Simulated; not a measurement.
The numbers below are computed, except where a source is named.
Po62+, configuration [Ar] 3d4. Code: a radial shooting solver on a logarithmic mesh with Libxc functionals. Model: Dirac Kohn-Sham, BLYP, spin-unpolarised, spherical densities, finite nucleus; open shells fill j = l - 1/2 first; Fermi nuclear charge, rms radius 5.5628 fm.

Unscreened Slater integrals over Kohn-Sham orbitals (hartree). Large and small components are both included. Empty in this configuration: 3d5/2.

\begin{tabular}{lr}
integral & value \\ \hline
F0(3d3/2,3d3/2) & 6.3902 \\
F2(3d3/2,3d3/2) & 3.2747 \\
F0(3d3/2,3p3/2) & 5.7940 \\
F2(3d3/2,3p3/2) & 2.7124 \\
G1(3d3/2,3p3/2) & 2.7442 \\
G3(3d3/2,3p3/2) & 1.8572 \\
F0(3d3/2,3p1/2) & 6.1069 \\
G1(3d3/2,3p1/2) & 3.2717 \\
F0(3d3/2,3s1/2) & 5.8826 \\
G2(3d3/2,3s1/2) & 2.2952 \\
F0(3d3/2,3d5/2) & 6.2924 \\
F2(3d3/2,3d5/2) & 3.2407 \\
G2(3d3/2,3d5/2) & 3.1564 \\
G4(3d3/2,3d5/2) & 2.0426 \\
F0(3p3/2,3p3/2) & 5.4511 \\
F2(3p3/2,3p3/2) & 2.7039 \\
F0(3p3/2,3p1/2) & 5.6904 \\
G2(3p3/2,3p1/2) & 2.6943 \\
F0(3p3/2,3s1/2) & 5.5139 \\
G1(3p3/2,3s1/2) & 3.5588 \\
F0(3p3/2,3d5/2) & 5.7230 \\
F2(3p3/2,3d5/2) & 2.7262 \\
G1(3p3/2,3d5/2) & 2.8169 \\
G3(3p3/2,3d5/2) & 1.9076 \\
F0(3p1/2,3p1/2) & 5.9812 \\
F0(3p1/2,3s1/2) & 5.7636 \\
G1(3p1/2,3s1/2) & 3.5519 \\
F0(3p1/2,3d5/2) & 6.0224 \\
G3(3p1/2,3d5/2) & 2.1394 \\
F0(3s1/2,3s1/2) & 5.5919 \\
F0(3s1/2,3d5/2) & 5.8099 \\
G2(3s1/2,3d5/2) & 2.3385 \\
F0(3d5/2,3d5/2) & 6.2008 \\
F2(3d5/2,3d5/2) & 3.2140 \\
F4(3d5/2,3d5/2) & 2.0813 \\
\end{tabular}

Cost: the calculation behind this took 0.06 s of wall time on one thread (processor not recorded).
